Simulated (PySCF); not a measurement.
Nuclear repulsion and electron count by hand

System: chlorotrifluoromethane (CClF$_{3}$), singlet, at a GFN2-xTB geometry. Level: CCSD(T)/STO-3G run with PySCF. Sums are taken with unrounded values, so a last digit can differ.

Coordinates (Å):

```
atom         x         y         z
----  --------  --------  --------
F1    -0.86135  -0.63254  -1.02874
C2    -0.35036  -0.00774   0.01890
F3    -0.84407   1.21876   0.05007
F4    -0.74577  -0.64039   1.11089
Cl5    1.42134   0.03141  -0.07666
```

Work out the nuclear repulsion energy and the numbers of alpha and beta electrons.

In atomic units each pair adds Z_i Z_j / r_ij, with r in bohr (1 bohr = 0.529177 Å).
| pair | r (Å) | r (bohr) | Z_i Z_j | term (Eh) |
|---|---|---|---|---|
| F1-C2 | 1.3225 | 2.4992 | 54 | 21.6071 |
| F1-F3 | 2.1428 | 4.0492 | 81 | 20.0038 |
| F1-F4 | 2.1428 | 4.0492 | 81 | 20.0038 |
| F1-Cl5 | 2.5608 | 4.8393 | 153 | 31.6161 |
| C2-F3 | 1.3225 | 2.4992 | 54 | 21.6071 |
| C2-F4 | 1.3225 | 2.4992 | 54 | 21.6071 |
| C2-Cl5 | 1.7747 | 3.3537 | 102 | 30.4141 |
| F3-F4 | 2.1428 | 4.0492 | 81 | 20.0038 |
| F3-Cl5 | 2.5608 | 4.8393 | 153 | 31.6161 |
| F4-Cl5 | 2.5608 | 4.8393 | 153 | 31.6161 |
The sum is 250.0951 Eh; PySCF gives 250.0951 Eh. The atomic numbers add up to 50, so at charge +0 there are 50 electrons; multiplicity 1 means 0 unpaired, so 25 alpha and 25 beta.
